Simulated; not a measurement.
All-electron atom: the palladium ion Pd2+ in [Ar] 3d10 4p6 4d8 5s2 (not the ground configuration). All-electron calculation, scalar-relativistic Kohn-Sham, r2SCAN, spin-polarised, spherical densities, finite nucleus; open shells are filled with parallel spins first (spin-orbit coupling, left out, can overturn this in heavy ions); meta-GGA in the generalised Kohn-Sham scheme; Fermi nuclear charge, rms radius 4.5318 fm. Program: a radial shooting solver on a logarithmic mesh with Libxc functionals.

Local quantities along the radius. ELF = 1/(1 + alpha^2) is the electron localisation function; alpha = (tau - tau_W)/tau_unif compares the Pauli kinetic energy density with that of the uniform gas (summed over spins); r v_xc is r times the local exchange-correlation potential of spin up (hartree bohr, multiplicative part alone). tau is taken from the large components.

r (bohr)	ELF	alpha	r v_xc
0.001089	0.999	0.02265	-0.09707
0.001441	0.999	0.02255	-0.1114
0.001906	0.999	0.02301	-0.1309
0.002542	0.999	0.02421	-0.1575
0.003364	0.999	0.02636	-0.1908
0.004451	0.999	0.02996	-0.2322
0.005889	0.999	0.03588	-0.2826
0.007791	0.998	0.04589	-0.3420
0.01039	0.996	0.06448	-0.4120
0.01375	0.990	0.09982	-0.4869
0.01819	0.970	0.1754	-0.5679
0.02407	0.890	0.3520	-0.6487
0.03185	0.636	0.7569	-0.6247
0.04248	0.347	1.371	-0.5886
0.05621	0.358	1.340	-0.6997
0.07437	0.609	0.8007	-0.9276
0.0984	0.759	0.5635	-1.049
0.1312	0.637	0.7545	-1.068
0.1736	0.328	1.430	-0.9850
0.2298	0.431	1.148	-1.165
0.304	0.729	0.6096	-1.441
0.4022	0.735	0.6003	-1.397
0.5365	0.293	1.552	-0.9522
0.7098	0.251	1.730	-0.9776
0.9392	0.638	0.7531	-1.423
1.243	0.588	0.8366	-1.350
1.644	0.354	1.350	-1.088
2.193	0.295	1.546	-0.9246
2.902	0.477	1.048	-0.8272
3.839	0.611	0.7987	-0.5428
5.08	0.476	1.049	0.4068
6.721	0.092	3.143	1.424

On this mesh the ELF has minima near r = 0.049, 0.20, 0.61, 1.9 bohr, which separate the shells, and maxima near 0.098 (0.76), 0.35 (0.77), 1.1 (0.65), 3.8 (0.61).

The run behind this needed 0.26 s of wall time on one thread (processor not recorded).
